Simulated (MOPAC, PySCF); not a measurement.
C₄H₁₂BrInN₂, SMILES `C[N](C)[In]([Br])[N](C)C` (C–N–In–Br torsion 174°, Br–In–N–C torsion -11°), neutral singlet in the gas phase. 

Z-matrix (Å, degrees):
```
In
N 1 2.0330
C 2 1.4454 1 123.24
H 3 1.1009 2 111.54 1 -16.95
H 3 1.1096 4 107.01 2 121.54
H 3 1.1114 4 107.43 5 114.21
C 2 1.4466 3 113.92 4 178.40
H 7 1.1004 2 111.08 3 179.66
H 7 1.1094 8 107.50 2 -121.52
H 7 1.1110 8 107.65 9 -114.77
N 1 2.0333 2 129.39 3 16.28
C 11 1.4455 1 123.18 2 -16.96
H 12 1.1009 11 111.54 1 17.40
H 12 1.1095 13 107.02 11 -121.52
H 12 1.1115 13 107.43 14 -114.20
C 11 1.4467 12 113.90 13 -178.41
H 16 1.1004 11 111.09 12 -179.62
H 16 1.1094 17 107.51 11 121.49
H 16 1.1111 17 107.65 18 114.78
Br 1 2.5148 2 114.89 3 -174.53
```
Charge 0, multiplicity 1.

All levels are single points at this geometry (B3LYP-D3(BJ)/def2-SVP); Pople sets use spherical d functions. Orbital energies aren't observables, and empty levels follow the basis.

```
level                                   HOMO (eV)  LUMO (eV)  gap (eV)  dipole (D)  vertical IE, Delta-SCF (eV)
--------------------------------------  ---------  ---------  --------  ----------  ---------------------------
M06-2X/def2-TZVP in PySCF                   -7.31      -0.79      6.52        2.93                         7.92
B3LYP/6-31G* (LANL2DZ on In) in PySCF       -5.56      -1.45      4.12        3.19                         7.29
M06-2X/6-31G* (LANL2DZ on In) in PySCF      -7.11      -0.61      6.50        3.29                            –
PBE/6-31G* (LANL2DZ on In) in PySCF         -4.53      -2.11      2.42        3.23                            –
HF/6-31G* (LANL2DZ on In) in PySCF          -9.05       1.64     10.69        3.27                            –
AM1 in MOPAC                                -8.65      -1.81      6.84        2.33                            –
```
